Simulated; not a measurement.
The numbers below are computed, except where a source is named.
All-electron atom: Tc V in [Ar] 3d10 4s1 4p6 4d3 5p1 (not the ground configuration). Level of theory: scalar-relativistic Kohn-Sham, SCAN, spin-unpolarised, spherical densities, finite nucleus; meta-GGA in the generalised Kohn-Sham scheme; Fermi nuclear charge, rms radius 4.4112 fm (a radial shooting solver on a logarithmic mesh with Libxc functionals).

Radial electron density D(r) = 4 pi r^2 rho(r):

```
   r/bohr * D(r) (the largest magnitude, 67.7, reaches the edge; | marks zero)
 0.003213 |     *
 0.004285 |        *
 0.005715 |            *
 0.007684 |                   *
  0.01025 |                          *
  0.01367 |                                   *
  0.01823 |                                         *
  0.02451 |                                           *
  0.03269 |                                         *
   0.0436 |                                     *
  0.05816 |                                      *
  0.07819 |                                               *
   0.1043 |                                                      *
   0.1391 |                                                *
   0.1855 |                                    *
   0.2494 |                                    *
   0.3327 |                                         *
   0.4437 |                               *
   0.5918 |              *
   0.7956 |        *
    1.061 |        *
    1.415 |    *
    1.888 | *
    2.538 |*
    3.385 *
    4.515 *
    6.022 *
```

D(r) has 4 maxima, at r = 0.0241, 0.106, 0.330, 0.926 bohr, and minima at 0.0484, 0.213, 0.821 bohr, inside which lie 2.03, 11.10, 29.41 electrons.

Timing: the calculation behind this took 0.16 s on one thread of Arm Neoverse N1. The host was shared with other jobs.
